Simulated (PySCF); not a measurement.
Cost against size for one kind of job: GIAO PBE0/pcSseg-1 NMR shielding, non-relativistic, gas phase in PySCF; work: shieldings, charges and field gradients. Hardware: an Arm Neoverse V2 with one thread, shared host. Times come from a shared host and carry two figures at best.

| species (SMILES) | atoms | electrons | basis functions | SCF cycles | wall time |
| --- | --- | --- | --- | --- | --- |
| [CH3][AlH2-][AsH3+] | 11 | 60 | 122 | 11 | 10 s |
| C[AsH2+][AlH3-] | 11 | 60 | 122 | 11 | 8.7 s |
| CC#CBP[SiH2]P | 16 | 76 | 185 | 14 | 27 s |
| C[Se]CCS[SiH3] | 16 | 92 | 190 | 11 | 24 s |
| CC/N=[CH]\[AlH2-][S+](C)C | 22 | 80 | 220 | 13 | ? |
| FC(F)(F)CC/P=P/C(F)(F)F | 16 | 112 | 238 | 14 | 50 s |

Question: Estimate the withheld figures.

Answer: `CC/N=[CH]\[AlH2-][S+](C)C`: 44 s.

Question: With all rows, how does the wall time grow with the number of basis functions N?

Answer: A straight line through log(time) against log(N) has slope 2.5 between N = 122 and 238, and the rows scatter about it by a factor of about 1.1 (standard error of the fit). This is a fit to these rows, whose iteration counts differ, not the method's formal scaling.
